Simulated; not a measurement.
Reactions of F3HSi, SMILES `F[SiH](F)F`.

Calculated with an electronic-structure code (gas phase, PBE0-D4/def2-TZVP geometries, no zero-point term in ΔE). CCSD(T)/CBS is the MP2 limit (def2-TZVPP, def2-QZVPP) plus CCSD(T) − MP2 in def2-TZVPP, frozen cores. This one scheme is used for every species, atoms too. Functionals use def2-TZVPP. No spin–orbit coupling; open shells (•) take unrestricted orbitals. Spin–orbit coupling would lower the free atoms: a little for F, Si. For Se outer-core shells are correlated without core-valence functions, so the limit isn't a true one: a few kJ/mol of doubt a bond, and 10 to 20 or more in all where bonds break to atoms. Scalar relativity is left out up to krypton. Each species was taken in one conformer, which may not be the lowest.

| reaction | r2SCAN-D4 (eV) |
| --- | --- |
| `F[SiH](F)F` → 3 F• + H• + Si• | 21.99 |
| `F[SiH](F)F` + H₂Se → `F[SiH](F)[SeH]` + H–F | 1.03 |
| `F[SiH](F)F` + `N[SiH2]F` → `F[SiH2]N[SiH](F)F` + H–F | 0.86 |
| `F[SiH](F)F` + `CN[SiH2]O` → `CN([SiH2]O)[SiH](F)F` + H–F | 0.80 |
| `F[SiH](F)F` + `N[SiH](Cl)Cl` → `F[SiH](F)N[SiH](Cl)Cl` + H–F | 0.86 |
| `F[SiH](F)F` + `C=C[SiH2]S` → `C=C[SiH2]S[SiH](F)F` + H–F | 0.89 |
| `F[SiH](F)F` + `S[SiH2]Cl` → `F[SiH](F)S[SiH2]Cl` + H–F | 0.96 |

Give the CCSD(T)/CBS values in the same order. (Estimate.)

Computed: 22.23, 0.99, 0.79, 0.73, 0.79, 0.88, 0.94 eV.

Largest T1 diagnostic: 0.012, for `C=C[SiH2]S[SiH](F)F`.

Wall times of runs on species here (2 to 14 atoms): PBE0-D4/def2-TZVPP single point (14 runs), 0.15 to 4.7 s each on 2 to 4 threads, plus one NVIDIA H100 GPU for 3 of the runs; PBE0-D4/def2-TZVP vibrational analysis (11 runs), 1.2 s to 3.6 min each on 2 to 4 threads. They ran on various AMD EPYC and Arm Neoverse processors (where recorded). Some hosts and some GPUs were shared, so the times are rough. The program was a development build.
